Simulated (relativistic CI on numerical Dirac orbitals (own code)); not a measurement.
## Slater and spin-orbit integrals, Db17+

Method of calculation: Dirac-Coulomb-Breit CI, orbitals from a KLI potential per configuration, model QED, unscaled Slater integrals (own radial code, finite nucleus).

Slater integrals F^k, G^k are unscaled and averaged over j, outside the closed core [Kr] 4d10 4f14 5p6 5d10; ζ comes from projecting the Hamiltonian with its Breit term on Σ l·s of the shell.

- 5s²5f⁸6s²: F^2(5f,5f) = 135240, F^4(5f,5f) = 91245, F^6(5f,5f) = 68243, ζ(5f) = 9133.5 cm⁻¹; <r>(5f) = 0.7579, <r^2>(5f) = 0.6559 (bohr units).
- 5s²5f¹⁰: F^2(5f,5f) = 134100, F^4(5f,5f) = 90429, F^6(5f,5f) = 67601, ζ(5f) = 8836.6 cm⁻¹; <r>(5f) = 0.7647, <r^2>(5f) = 0.6676 (bohr units).
- 5s²5f⁹6s: F^2(5f,5f) = 134660, F^4(5f,5f) = 90828, F^6(5f,5f) = 67915, ζ(5f) = 8984.4, G^3(5f,6s) = 56532 cm⁻¹; <r>(5f) = 0.7613, <r^2>(5f) = 0.6618, <r>(6s) = 0.9844, <r^2>(6s) = 1.073 (bohr units).

Averages of the first 8 configurations, taken without configuration mixing, which lowers the lowest level and can move excited configurations by several eV; other configurations of the list can lie among them:

| Configuration | Parity | States | Average energy above the lowest level (eV) |
| --- | --- | --- | --- |
| 5s²5f⁸6s² | even | 3003 | 16.1 |
| 5s²5f¹⁰ | even | 1001 | 89.7 |
| 5s²5f⁹6s | odd | 4004 | 51.8 |
| 5s²5f⁷6s²7s | odd | 6864 | 147.2 |
| 5s²5f⁹7s | odd | 4004 | 215.9 |
| 5s²5f⁶6s²7s² | even | 3003 | 286.6 |
| 5s²5f⁸7s² | even | 3003 | 350.2 |
| 5s5f¹⁰6s | even | 4004 | 619.0 |

Timing: the calculation behind this took 1.2 s (wall time) on one thread (processor not recorded).
